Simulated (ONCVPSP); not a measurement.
**Building the ONCV potential for sulfur (PBEsol, scalar-relativistic).**

```
Element                 : sulfur
Generator               : ONCVPSP 4.0.1
Type                    : optimised norm-conserving Vanderbilt (ONCV)
Functional              : PBEsol
Relativity              : scalar-relativistic
Frozen core             : [Ne]
Valence charge          : 6
Reference configuration : 3s2 3p3.5 (charge +0.5)
Partial waves           : 3s: rc 1.10 bohr, ncon 4, nbas 8, qcut 5.1 1/bohr, local; 3p: rc 1.20 bohr, ncon 4, nbas 7, qcut 7.8 1/bohr, 2 projectors, debl 1 Ha; d scattering state at 0.09 Ha: rc 1.10 bohr, ncon 3, nbas 6, qcut 10.2 1/bohr, 2 projectors, debl 2.1 Ha
Local potential         : the s channel
Core correction         : Teter function fitted to the true core (icmod 2), fcfact 0.3
```

All-electron outer shells of the reference configuration (PBEsol, scalar-relativistic, ld1.x):

```
shell  level (eV)  outermost node (bohr)  outermost maximum (bohr)
   2s     -216.80                   0.13                      0.39
   2p     -161.88                      –                      0.33
   3s      -22.17                   0.60                      1.40
   3p      -11.67                   0.58                      1.57
```

Does the generator finish with these settings?

No. ONCVPSP 4.0.1 stopped with "optimize: ERROR ps0norm > uunorm, code will stop": the continuity conditions at rc already need more norm inside rc than the all-electron wave has, so norm conservation cannot be met. It happened in the s channel.

The ONCVPSP run behind this lasted 0.31 s of wall time on one thread (processor not recorded).
